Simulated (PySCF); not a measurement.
## Polonium: a sound run and one with changed settings

Sound run: Po [Xe] 4f14 5d10 6s2 6p4, Po⁺ [Xe] 4f14 5d10 6s2 6p3. All numbers are calculated (PySCF 2.14, scalar relativity through the core potential, in def2-SVP with the def2 core potential (60 electrons)). The sound run starts from symmetry-adapted Hartree-Fock orbitals and uses a fine grid where one is needed.

Changed run: radial step 1.2 in ln r (0.13 in the sound run). This setting is unsound on purpose.

```csv
species,method,sound run (hartree),changed run (hartree),converged
Po,UHF,-236.71947,-236.71947,yes
Po,M06-2X,-237.67037,-234.20170,yes
Po,PBE0,-237.78920,-231.86233,yes
Po⁺,UHF,-236.45370,-236.45370,yes
Po⁺,M06-2X,-237.37493,-233.97759,yes
Po⁺,PBE0,-237.48630,-231.65385,yes
```

Ionisation energy of Po:

```csv
method,sound run (eV),changed run (eV)
UHF,7.232,7.232
M06-2X,8.039,6.098
PBE0,8.242,5.673
```

A coarse radial grid mis-integrates the density and the exchange-correlation energy, with errors of either sign; Hartree-Fock needs no grid.

For comparison, NIST gives 8.418 eV between the lowest levels.

Cost: 16 of the runs behind this (PySCF) took 0.01 to 1.2 s of wall time each (median 0.15 s), on one thread of Arm Neoverse N1. The hosts were shared, so the times are rough. Work shared with other runs, such as the integrals, isn't counted.
